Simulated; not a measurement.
Series: H-ended zinc-blende SiC [110] rods of face-fused cages. Isolated molecules, 0 K electronic values unless said otherwise. Each species was relaxed from one start; no search for lower structures was made at this level. All members: neutral, multiplicity 1. Level: PBE-D3(BJ)/def2-SVP.  The ionisation energy is E(N − 1 electrons) − E(N electrons) at the parent's geometry.

| species | n (atoms other than H) | 1/n | vertical ionisation energy (Delta-SCF) (eV) |
|---|---|---|---|
| C23Si23H52 rod of 10 cages | 46 | 0.0217 | withheld |
| C19Si19H44 rod of 8 cages | 38 | 0.0263 | 7.16 |
| C15Si15H36 rod of 6 cages | 30 | 0.0333 | 7.40 |
| C11Si11H28 rod of 4 cages | 22 | 0.0455 | 7.77 |
| C7Si7H20 rod of 2 cages | 14 | 0.0714 | 8.35 |

Question: Fit vertical ionisation energy (Delta-SCF) = a + b·x to the 4 complete rows by least squares, with x = 1/n. Give a, b and the rms residual, and predict the withheld value.

Answer: Means of the 4 rows: x̄ = 0.044125, ȳ = 7.67 eV. Σ(x − x̄)² = 0.0011807 and Σ(x − x̄)(y − ȳ) = 0.030698, so b = 26.000 and a = ȳ − b·x̄ = 6.523 eV. The rms residual is 0.043 eV. At x = 0.0217 the line gives 7.09 eV, outside the range of the fitted rows. The run for C23Si23H52 rod of 10 cages gave 6.97 eV, so the line is off by 0.12 eV, more than twice the rms residual.

Codes: unnamed code.
